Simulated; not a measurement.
Reactions of GeH₈O₂Si₂ (`[SiH3][O][GeH2][O][SiH3]`).

Computed with an electronic-structure code on PBE0-D4/def2-TZVP structures; ΔE is electronic, products minus reactants. CBS: MP2 limit from def2 TZ/QZ plus the TZ coupled-cluster correction, frozen cores. This one scheme is used for every species. Functionals use def2-TZVPP. For Ge outer-core shells are correlated without core-valence functions, which leaves a few kJ/mol of doubt a bond. Scalar relativity is left out up to krypton. Each species was taken in one conformer, which may not be the lowest.

```json
{"reaction": "`[SiH3][O][GeH2][O][SiH3]` + H–F → `[F][GeH2][O][SiH3]` + `O[SiH3]`", "CCSD(T)/CBS(def2) (eV)": "-0.10"}
{"reaction": "`[SiH3][O][GeH2][O][SiH3]` → `[SiH3][O][GeH]` + `O[SiH3]`", "CCSD(T)/CBS(def2) (eV)": "1.74"}
{"reaction": "`[SiH3][O][GeH2][O][SiH3]` + `F[CH2][AlH2]` → `F[CH2][AlH][SiH3]` + `[OH][GeH2][O][SiH3]`", "CCSD(T)/CBS(def2) (eV)": "?"}
{"reaction": "`[SiH3][O][GeH2][O][SiH3]` + `B[SiH](O)[SiH3]` → `B[SiH]([SiH3])O[SiH3]` + `[OH][GeH2][O][SiH3]`", "CCSD(T)/CBS(def2) (eV)": "-0.04"}
{"reaction": "`[SiH3][O][GeH2][O][SiH3]` + `CO[SiH](O)O` → `CO[SiH](O)O[SiH3]` + `[OH][GeH2][O][SiH3]`", "CCSD(T)/CBS(def2) (eV)": "?"}
{"reaction": "`[SiH3][O][GeH2][O][SiH3]` + `CC(C)S` → `CC(C)S[SiH3]` + `[OH][GeH2][O][SiH3]`", "CCSD(T)/CBS(def2) (eV)": "?"}
{"reaction": "`[SiH3][O][GeH2][O][SiH3]` → H₂ + `[SiH3][O][Ge][O][SiH3]`", "CCSD(T)/CBS(def2) (eV)": "0.53"}
{"reaction": "`[SiH3][O][GeH2][O][SiH3]` + `N=C(O)CO` → `OC/C(O)=N\\[SiH3]` + `[OH][GeH2][O][SiH3]`", "CCSD(T)/CBS(def2) (eV)": "0.55"}
{"reaction": "`[SiH3][O][GeH2][O][SiH3]` + `N[SiH2]S` → `[SiH3]N[SiH2]S` + `[OH][GeH2][O][SiH3]`", "CCSD(T)/CBS(def2) (eV)": "0.44"}
{"reaction": "`[SiH3][O][GeH2][O][SiH3]` + `CO[SiH3]` → `CO[SiH2][SiH3]` + `[OH][GeH2][O][SiH3]`", "CCSD(T)/CBS(def2) (eV)": "1.08"}
```

Fill in the missing values. (An estimate is asked.)

The calculation gave: `[SiH3][O][GeH2][O][SiH3]` + `F[CH2][AlH2]` → `F[CH2][AlH][SiH3]` + `[OH][GeH2][O][SiH3]`: +0.95 eV; `[SiH3][O][GeH2][O][SiH3]` + `CO[SiH](O)O` → `CO[SiH](O)O[SiH3]` + `[OH][GeH2][O][SiH3]`: -0.03 eV; `[SiH3][O][GeH2][O][SiH3]` + `CC(C)S` → `CC(C)S[SiH3]` + `[OH][GeH2][O][SiH3]`: +0.47 eV.

Largest T1 diagnostic: 0.014, for `[SiH3][O][Ge][O][SiH3]`.

Wall-clock times of runs on species here (2 to 15 atoms): PBE0-D4/def2-TZVPP single point (22 runs), 0.05 to 7 s each on 2 to 8 threads, plus one NVIDIA H100 GPU for 4 of the runs; PBE0-D4/def2-TZVP relaxation (22 runs), 0.15 s to 2.2 min each on 2 to 8 threads, plus one NVIDIA H100 GPU for 4 of the runs; CCSD(T)/def2-TZVPP single point (22 runs), 0.1 s to 11 min each on 2 to 8 threads, plus one NVIDIA H100 GPU for 4 of the runs; PBE0-D4/def2-TZVP vibrational analysis (15 runs), 0.15 s to 2.9 min each on 2 to 8 threads, plus one NVIDIA H100 GPU for one of the runs. They ran on various AMD EPYC, Arm Neoverse and Intel Xeon processors (where recorded). Some hosts and some GPUs were shared, and the program was a development build.
